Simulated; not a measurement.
Md41+, 60 electrons, occupied as [Kr] 4d10 4f14 (the NIST ground configuration).

Calculated with a radial shooting solver on a logarithmic mesh with Libxc functionals: scalar-relativistic Kohn-Sham, SCAN, spin-polarised, spherical densities, finite nucleus; meta-GGA in the generalised Kohn-Sham scheme; Fermi nuclear charge, rms radius 5.89 fm (estimated from 0.836 A^(1/3) + 0.57 fm).

Energy parts (eV):
part                       energy
total                  -944841.16
kinetic                1165577.50
electron-nucleus      -2347734.84
Hartree                 251012.26
exchange-correlation    -13696.09

Orbitals (lengths in bohr, moments of r in powers of bohr):
| orbital | occ. | eigenvalue (eV) | <r> |
|---|---|---|---|
| 1s | 2 | -147861.1 | 0.01180 |
| 2s | 2 | -29918.24 | 0.04946 |
| 2p | 6 | -24225.41 | 0.04747 |
| 3s | 2 | -8844.299 | 0.1277 |
| 3p | 6 | -7289.371 | 0.1341 |
| 3d | 10 | -6133.683 | 0.1227 |
| 4s | 2 | -3374.674 | 0.2716 |
| 4p | 6 | -2859.120 | 0.2946 |
| 4d | 10 | -2410.268 | 0.3013 |
| 4f | 14 | -1968.715 | 0.2857 |

The highest occupied level is 4f at -1968.7 eV. The density falls to 0.001 e/bohr^3 at r = 0.95 bohr.

Time and hardware: the run behind this took 0.22 s on one thread (processor not recorded).
